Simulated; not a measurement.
Program: an electronic-structure code. Geometries: PBE0-D4/def2-TZVP. ΔE: electronic, gas phase. CCSD(T)/CBS adds triple-zeta CCSD(T) − MP2 to the extrapolated MP2 energy (def2 sets, frozen cores). DFT in def2-TZVPP. Scalar relativity is left out up to krypton. Each species was taken in one conformer, which may not be the lowest.

`F[B]([ZnH])CCl` + `ClCC1CO1` → `[ZnH][CH2]C1CO1` + `FB(Cl)CCl`  (formal exchange of groups at a Zn–B bond)

`F[B]([ZnH])CCl`:

Cartesian coordinates in Å:
```
F -1.637 -0.643 -0.934
B -0.478 -0.398 -0.325
Zn 0.268 -1.699 1.140
C 0.193 0.993 -0.678
Cl -0.194 1.867 0.849
H 0.839 -2.657 2.225
H 1.277 0.994 -0.780
H -0.268 1.545 -1.497
```

`ClCC1CO1`:

Cartesian coordinates in Å:
```
Cl -1.618 1.539 -1.010
C -0.653 0.953 0.368
C 0.521 0.167 -0.123
C 0.444 -1.280 -0.260
O 1.112 -0.684 0.843
H -0.336 1.830 0.933
H -1.295 0.334 0.992
H 1.224 0.714 -0.747
H -0.488 -1.787 -0.021
H 1.088 -1.786 -0.975
```

`[ZnH][CH2]C1CO1`:

```xyz
11

Zn   -0.139    0.390   -1.917
C    -1.141   -0.170   -0.310
C    -0.061   -0.588    0.632
C     0.946    0.358    1.098
O     1.279   -0.567    0.070
H     0.564    0.841   -3.215
H    -1.766    0.621    0.114
H    -1.800   -1.008   -0.553
H    -0.217   -1.470    1.251
H     0.876    1.398    0.786
H     1.458    0.195    2.043
```

`FB(Cl)CCl`:

Z-matrix (Å, degrees):
```
C
Cl 1 1.795
B 1 1.569 2 103.6
H 1 1.089 2 107.3 3 120.0
H 1 1.087 2 107.4 3 -121.4
Cl 3 1.747 1 121.8 2 -92.1
F 3 1.315 1 120.1 2 86.7
```

```
        level  ΔE (eV)
       PBE-D4    -1.66
      ωB97X-V    -1.71
         PBE0    -1.69
HF/def2-TZVPP    -1.68
```

Question: What does CCSD(T)/CBS give? (Estimate.)

Answer: Computed: -1.75 eV. The listed levels differ from it by 0.09, 0.04, 0.06, 0.07 eV.

Largest T1 diagnostic among the species: 0.014.

The D4 term adds −0.03 eV with B3LYP and −0.02 eV with PBE0; it sums over pairs of atoms, weighted by their polarisabilities, and B3LYP, whose exchange is more repulsive, gets the larger term. From PBE to PBE0 (25 % exact exchange), in def2-TZVPP and without D4, ΔE moves by −0.05 eV. In def2-TZVPP, CCSD(T) changes the Hartree–Fock value by −0.11 eV (the triples alone add −0.01 eV) and MP2 changes it by −0.21 eV.

B3LYP here is the variant with VWN-RPA as its local correlation; programs differ in this.

CCSD(T)/CBS has its own doubt, a few kJ/mol, so smaller differences from it don't rank the levels.

Wall-clock times of runs on species here (7 to 11 atoms): PBE-D4/def2-TZVPP single point (4 runs), 2.2 to 3.5 s each on 2 to 4 threads, plus one NVIDIA H100 GPU for one of the runs; wB97X-V/def2-TZVPP single point (4 runs), 3.4 to 11 s each on 2 to 4 threads, plus one NVIDIA H100 GPU for one of the runs; PBE0-D4/def2-TZVP relaxation (4 runs), 9.6 to 40 s each on 2 to 4 threads, plus one NVIDIA H100 GPU for one of the runs; PBE0-D4/def2-TZVP vibrational analysis (2 runs), 2 to 2.5 min each on 2 to 4 threads. They ran on AMD EPYC 7R13 or Arm Neoverse V1. The hosts and some GPUs were shared, so the times are rough. The program was a development build.
